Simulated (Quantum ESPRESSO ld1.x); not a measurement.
All-electron atom: Po XXV in [Kr] 4d10 4f14. Calculated with ld1.x of Quantum ESPRESSO 7.5: Dirac Kohn-Sham, BLYP, spin-unpolarised, spherical densities, point nucleus.

Unscreened Slater integrals over Kohn-Sham orbitals (eV). Large and small components are both included.

| integral | value |
|---|---|
| F0(4f7/2,4f7/2) | 60.287 |
| F2(4f7/2,4f7/2) | 31.017 |
| F4(4f7/2,4f7/2) | 20.006 |
| F6(4f7/2,4f7/2) | 14.560 |
| F0(4f7/2,4f5/2) | 60.642 |
| F2(4f7/2,4f5/2) | 31.163 |
| F4(4f7/2,4f5/2) | 20.092 |
| G2(4f7/2,4f5/2) | 30.949 |
| G4(4f7/2,4f5/2) | 19.961 |
| G6(4f7/2,4f5/2) | 14.527 |
| F0(4f7/2,4d5/2) | 59.543 |
| F2(4f7/2,4d5/2) | 29.701 |
| F4(4f7/2,4d5/2) | 19.268 |
| G1(4f7/2,4d5/2) | 32.864 |
| G3(4f7/2,4d5/2) | 21.751 |
| G5(4f7/2,4d5/2) | 15.705 |
| F0(4f7/2,4d3/2) | 60.313 |
| F2(4f7/2,4d3/2) | 30.156 |
| G3(4f7/2,4d3/2) | 22.173 |
| G5(4f7/2,4d3/2) | 15.979 |
| F0(4f7/2,4p3/2) | 60.219 |
| F2(4f7/2,4p3/2) | 30.400 |
| G2(4f7/2,4p3/2) | 25.485 |
| G4(4f7/2,4p3/2) | 18.201 |
| F0(4f5/2,4f5/2) | 61.005 |
| F2(4f5/2,4f5/2) | 31.318 |
| F4(4f5/2,4f5/2) | 20.186 |
| F0(4f5/2,4d5/2) | 59.874 |
| F2(4f5/2,4d5/2) | 29.761 |
| F4(4f5/2,4d5/2) | 19.275 |
| G1(4f5/2,4d5/2) | 32.689 |
| G3(4f5/2,4d5/2) | 21.648 |
| G5(4f5/2,4d5/2) | 15.634 |
| F0(4f5/2,4d3/2) | 60.660 |
| F2(4f5/2,4d3/2) | 30.236 |
| G1(4f5/2,4d3/2) | 33.756 |
| G3(4f5/2,4d3/2) | 22.252 |
| F0(4f5/2,4p3/2) | 60.557 |
| F2(4f5/2,4p3/2) | 30.467 |
| G2(4f5/2,4p3/2) | 25.383 |
| G4(4f5/2,4p3/2) | 18.141 |
| F0(4d5/2,4d5/2) | 59.573 |
| F2(4d5/2,4d5/2) | 30.408 |
| F4(4d5/2,4d5/2) | 20.513 |
| F0(4d5/2,4d3/2) | 60.309 |
| F2(4d5/2,4d3/2) | 30.709 |
| G2(4d5/2,4d3/2) | 30.547 |
| G4(4d5/2,4d3/2) | 20.613 |
| F0(4d5/2,4p3/2) | 60.195 |
| F2(4d5/2,4p3/2) | 30.937 |
| G1(4d5/2,4p3/2) | 38.805 |
| G3(4d5/2,4p3/2) | 24.609 |
| F0(4d3/2,4d3/2) | 61.082 |
| F2(4d3/2,4d3/2) | 31.072 |
| F0(4d3/2,4p3/2) | 60.945 |
| F2(4d3/2,4p3/2) | 31.236 |
| G1(4d3/2,4p3/2) | 38.796 |
| G3(4d3/2,4p3/2) | 24.672 |
| F0(4p3/2,4p3/2) | 60.952 |
| F2(4p3/2,4p3/2) | 31.818 |

The calculation behind this needed 1.5 s of wall time on one thread (processor not recorded).
